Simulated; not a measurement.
Values are calculated unless marked as measured or tabulated.
Species: Lv. Configuration: [Rn] 5f14 6d9 7s2 7p4 7d1 (a chosen configuration; the ground configuration is not known).

Level of theory: scalar-relativistic Kohn-Sham, PBE, spin-polarised, spherical densities, finite nucleus; open shells are filled with parallel spins first (spin-orbit coupling, left out, can overturn this in heavy ions); Fermi nuclear charge, rms radius 6.12 fm (estimated from 0.836 A^(1/3) + 0.57 fm) (a radial shooting solver on a logarithmic mesh with Libxc functionals).

Energy parts (eV):
| part | energy |
|---|---|
| total | -1405307.84 |
| kinetic | 1924235.19 |
| electron-nucleus | -3801427.75 |
| Hartree | 491763.14 |
| exchange-correlation | -19878.42 |

Orbitals (lengths in bohr, moments of r in powers of bohr):
orbital  occ.  eigenvalue (eV)       <r>   <1/r>
1s up       1        -212005.8  0.009133   206.4
1s down     1        -212005.7  0.009133   206.4
2s up       1        -43972.41   0.03842   48.67
2s down     1        -43972.34   0.03842   48.67
2p up       3        -32124.55   0.03966   32.97
2p down     3        -32124.48   0.03966   32.97
3s up       1        -11903.73    0.1009   17.13
3s down     1        -11903.69    0.1009   17.13
3p up       3        -8759.722    0.1118   12.93
3p down     3        -8759.681    0.1118   12.93
3d up       5        -6994.475    0.1037   11.54
3d down     5        -6994.418    0.1037   11.54
4s up       1        -3476.625    0.2150   7.454
4s down     1        -3476.554    0.2150   7.454
4p up       3        -2461.216    0.2447   5.903
4p down     3        -2461.152    0.2447   5.903
4d up       5        -1790.845    0.2530   5.256
4d down     5        -1790.772    0.2530   5.256
4f up       7        -1187.687    0.2392   4.881
4f down     7        -1187.616    0.2392   4.881
5s up       1        -947.5159    0.4216   3.545
5s down     1        -947.3637    0.4216   3.545
5p up       3        -606.4188    0.4927   2.844
5p down     3        -606.2851    0.4927   2.844
5d up       5        -358.6788    0.5529   2.435
5d down     5        -358.5400    0.5528   2.436
6s up       1        -199.6030    0.8406   1.651
6s down     1        -199.1722    0.8399   1.652
5f up       7        -134.5151    0.6397   2.021
5f down     7        -134.3073    0.6392   2.022
6p up       3        -102.7489     1.046   1.268
6p down     3        -102.0617     1.045   1.270
6d up       5         -33.9722     1.381  0.9374
6d down     4         -33.0246     1.375  0.9415
7s up       1         -27.7186     1.903  0.6797
7s down     1         -26.4378     1.893  0.6842
7p up       3          -9.6300     2.747  0.4573
7p down     1          -8.1600     2.778  0.4541
7d up       1          -0.7221     7.202  0.1802

The highest occupied level is 7d up at -0.722 eV. The spin density at the nucleus is -146.39 e/bohr^3 (1s -5.63, 2s -5.30, 3s 5.11, 4s 5.27, 5s 0.38, 6s -69.23, 7s -76.99).

Run time: the calculation behind this needed 0.4 s on one thread (processor not recorded).
